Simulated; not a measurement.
# Relative stability

The two ends of one reaction step of C$_{3}$H$_{10}$Si, singlet (PBE0-D4/def2-TZVP).

A:

Si1  (0.595, -1.040, 1.172)
C2  (-0.442, -0.082, -0.076)
C3  (0.094, -0.270, -1.492)
C4  (-0.526, 1.395, 0.298)
H5  (0.464, 1.862, 0.283)
H6  (0.044, -0.887, 2.547)
H7  (1.994, -0.527, 1.167)
H8  (0.626, -2.490, 0.832)
H9  (-1.451, -0.512, -0.026)
H10  (-0.528, 0.263, -2.219)
H11  (1.110, 0.126, -1.584)
H12  (0.121, -1.322, -1.786)
H13  (-1.155, 1.942, -0.412)
H14  (-0.946, 1.542, 1.296)
(Å)

B:

```xyz
14
angstrom
Si 1.1503 -0.9331 1.7882
C -1.1007 0.4662 -0.7102
C -0.3687 -0.2044 -1.8197
C -0.6901 1.5546 -0.0732
H 0.7098 0.2230 2.6069
H -0.0277 -1.7203 1.3450
H 1.9143 -0.4623 0.6060
H 2.0292 -1.8045 2.6135
H -2.0426 0.0101 -0.4106
H -0.9807 -0.2422 -2.7262
H 0.5633 0.3129 -2.0542
H -0.1299 -1.2408 -1.5597
H 0.2426 2.0451 -0.3352
H -1.2693 1.9956 0.7295
```

Computed with an electronic-structure code (basis: def2-TZVPP); correlated methods freeze the cores. B3LYP uses VWN-RPA correlation.

Problem. Which structure is lower at CCSD(T), and by how much? (Judge from chemistry; the value comes from the calculation.)

Solution. Computed: A, by 1.159 eV (electronic energy, against the other). By their contacts, A is C₃H₁₀Si (CC(C)[SiH3]) and B is a complex of C₃H₆ (C=CC) + SiH₄.

All methods give the same order:

```tsv
method	E(B) − E(A) (eV)
SPW92	1.490
PBE-D4	1.209
BLYP-D4	0.966
r2SCAN-D4	1.230
B97M-V	1.164
PBE0-D4	1.315
B3LYP-D4	1.069
r2SCAN0-D4	1.310
BHLYP-D4	1.160
CAM-B3LYP-D4	1.152
wB97X-V	1.267
wB97M-V	1.205
B2PLYP	1.101
PBE-QIDH	1.373
RPA on PBE	1.109
HF	0.938
MP2	1.276
CCSD	1.158
CCSD(T)	1.159
```

The T1 diagnostic stays at or below 0.011.

For scale, one of the runs: CCSD(T)/def2-TZVPP, 275 basis functions, launched by `dft run in.yaml --threads 4 --pin off --events-out ev --progress --plain --max-ram 9574MiB`. The run took 2.8 min on 4 CPU threads of an Arm Neoverse V2 (shared host), with 7.4 GiB of host memory at its peak.
